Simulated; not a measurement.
Ideal-gas functions of `C#[C][SnH][F]` radical at 400 K and 1 bar, from a frequency run at PBE0-D4/def2-TZVP.

Molar mass 163.75 g/mol, point group C1 (symmetry number 1), electronic degeneracy 2, moments of inertia 54.281, 193.706, 243.682 u Å². Harmonic wavenumbers (cm⁻¹, unscaled): 103, 176, 250, 447, 516, 528, 606, 718, 731, 1823, 2122, 3458.

Use S(trans) = R[1.5 ln M + 2.5 ln T − 1.1517]; rotational temperatures θ = 24.2544 K / I; S(rot) = R[ln(√π/σ · √(T³/θAθBθC)) + 1.5]; for each mode x = 1.438777 ν̃/T, S = R[x/(eˣ − 1) − ln(1 − e⁻ˣ)] and H = RT x/(eˣ − 1); 1 cm⁻¹ = 0.0119627 kJ/mol; R = 8.31446 J/(mol·K).

By hand: the entropy, in J/(mol·K).

Translation 178.5. Rotation: θ = 0.4468, 0.1252, 0.0995 K, giving 113.5. Vibration, mode by mode: 16.62, 12.25, 9.47, 5.21, 4.27, 4.13, 3.31, 2.41, 2.32, 0.09, 0.03, 0.00, in all 60.1. Electronic 5.8. Sum 357.9 J/(mol·K).

By hand: H − E and G − E in kJ/mol, counted from the electronic energy.

Zero-point energy ½ × 11478 × 0.0119627 = 68.7; thermal vibration 13.1; translation, rotation and pV give 4 RT = 13.3. H − E = 95.1 kJ/mol, and G − E = 95.1 − 400 × 357.9/1000 = -48.1 kJ/mol.

Vibration gives 17 % of the entropy, 16.6 J/(mol·K) of it from the mode under 150 cm⁻¹: soft modes count most, and the harmonic formula is weakest for them. The sum counts one conformer and one mirror image; others add a mixing term.

Wall-clock times of runs on this molecule (6 atoms): PBE0-D4/def2-TZVP relaxation, 14 s; PBE0-D4/def2-TZVP vibrational analysis, 56 s. They ran on 4 threads (processor not recorded). The program was a development build.
